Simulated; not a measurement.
The numbers below are computed, except where a source is named.
He+, configuration 1s0.75 2p0.25 (fractional occupations, a model configuration). Level of theory: non-relativistic Kohn-Sham, r2SCAN, spin-unpolarised, spherical densities, point nucleus; meta-GGA in the generalised Kohn-Sham scheme; without spin polarisation the odd electron is poorly described (a radial shooting solver on a logarithmic mesh with Libxc functionals).

Radial electron density D(r) = 4 pi r^2 rho(r):

r (bohr),D(r) (e/bohr)
0.03367,0.02357
0.03706,0.02817
0.04113,0.03413
0.04527,0.04067
0.04983,0.04839
0.05485,0.05746
0.06086,0.06906
0.067,0.08165
0.07375,0.09629
0.08183,0.1148
0.09007,0.1345
0.09915,0.1572
0.11,0.1853
0.1211,0.2147
0.1333,0.2477
0.1467,0.2844
0.1628,0.3282
0.1792,0.3723
0.1973,0.4196
0.2189,0.4736
0.241,0.5252
0.2652,0.5773
0.2943,0.6325
0.324,0.6806
0.3566,0.7236
0.3925,0.7595
0.4356,0.7875
0.4794,0.8012
0.5278,0.8013
0.5856,0.7846
0.6446,0.7532
0.7096,0.7071
0.7873,0.6426
0.8667,0.5726
0.954,0.4963
1.05,0.4180
1.165,0.3360
1.283,0.2671
1.412,0.2080
1.567,0.1574
1.724,0.1234
1.898,0.1005
2.106,0.08574
2.318,0.07854
2.552,0.07485
2.809,0.07238
3.117,0.06906
3.431,0.06429
3.777,0.05753
4.191,0.04825
4.613,0.03866
5.078,0.02906
5.634,0.01968
6.202,0.01266
6.827,0.007471
7.515,0.004016
8.338,0.001828
9.179,0.0007880
10.1,0.0003014

D(r) has 1 maximum, at r = 0.503 bohr.

Cost: the calculation behind this needed 0.04 s of wall time on one thread (processor not recorded).
